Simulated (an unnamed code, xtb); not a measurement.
System: CHS2, net charge 1, singlet state. It need not be the lowest isomer of its formula. SMILES: S=C=[SH+]

Atoms: S1, C2, S3, H4. Bonds: S1-C2, C2-S3, S3-H4.

Optimised bond lengths (Å) and angles (degrees) at several levels: GFN-FF with xtb; HF/def2-TZVP with the unnamed code; SVWN5/def2-TZVP with the unnamed code; B3LYP-D3(BJ)/def2-TZVP with the unnamed code; PBE0/def2-TZVP with the unnamed code; wB97X-V/def2-TZVP with the unnamed code; MP2/def2-TZVP with the unnamed code.

| coordinate | GFN-FF | HF/def2-TZVP | SVWN5/def2-TZVP | B3LYP-D3(BJ)/def2-TZVP | PBE0/def2-TZVP | wB97X-V/def2-TZVP | MP2/def2-TZVP |
|---|---|---|---|---|---|---|---|
| S1-C2 | 1.595 | 1.472 | 1.506 | 1.501 | 1.498 | 1.491 | 1.513 |
| C2-S3 | 1.614 | 1.651 | 1.624 | 1.639 | 1.633 | 1.643 | 1.644 |
| S3-H4 | 1.380 | 1.338 | 1.375 | 1.359 | 1.359 | 1.353 | 1.354 |
| S1-C2-S3 | 175.6 | 176.5 | 174.8 | 175.3 | 175.4 | 176.1 | 175.5 |
| C2-S3-H4 | 93.6 | 94.2 | 93.6 | 94.1 | 93.6 | 93.3 | 92.9 |
